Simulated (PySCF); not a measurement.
# How exact exchange moves a shielding

Molecule: `InChI=1S/C2H6O.C2H3.Al.2H/c1-3-2;1-2;;;/h1-2H3;1H,2H2;;;`.

Atoms are numbered as in `[CH2:1]=[CH:2][AlH2-:3][O+:4]([CH3:5])[CH3:6]` (H(Xn): hydrogen on atom n). Ha(C1) is cis to Al3; Hb(C1) is trans to Al3.

GIAO shieldings (ppm, equivalent atoms averaged) in PySCF on the PBE0-D3(BJ)/def2-SVP geometry, basis pcSseg-1, gas phase, non-relativistic:

```csv
functional,exact exchange (%),σ(C5/C6),σ(Al3),σ(O4)
BLYP,0,111.4,383.8,314.7
BP86,0,115.8,384.6,320.8
PBE,0,116.5,383.7,320.0
B3LYP,20,116.9,396.2,326.0
mPW1PW91,25,121.9,401.7,332.1
BHandHLYP,50,123.9,414.9,339.8
HF,100,135.0,449.1,358.7
```

**Question.** Fit each shielding as a line in the percentage of exact exchange.

**Answer.** σ(C5/C6) = 114.5 + 0.20 x (rms 1.9 ppm); σ(Al3) = 384.0 + 0.65 x (rms 0.9 ppm); σ(O4) = 319.0 + 0.40 x (rms 2.2 ppm). The functionals also differ in their semilocal parts, which the line can't hold; Hartree–Fock has no correlation at all.

**Question.** What does the line predict for PBE0 (25 %), and what does the run give?

**Answer.** σ(C5/C6): 119.5 predicted, 122.7 computed; σ(Al3): 400.2 predicted, 400.7 computed; σ(O4): 329.0 predicted, 332.9 computed ppm.

Cost: 8 timed runs behind this (inputs of 17 atoms) needed 5.8 to 29 s of wall time each (median 18 s), on one thread (processor not recorded). Of these: HF/pcSseg-1 NMR shielding, 5.8 s; mPW1PW91/pcSseg-1 NMR shielding, 13 s; BLYP/pcSseg-1 NMR shielding, 19 s; PBE0/pcSseg-1 NMR shielding, 29 s. Each time covers all that its run computed.
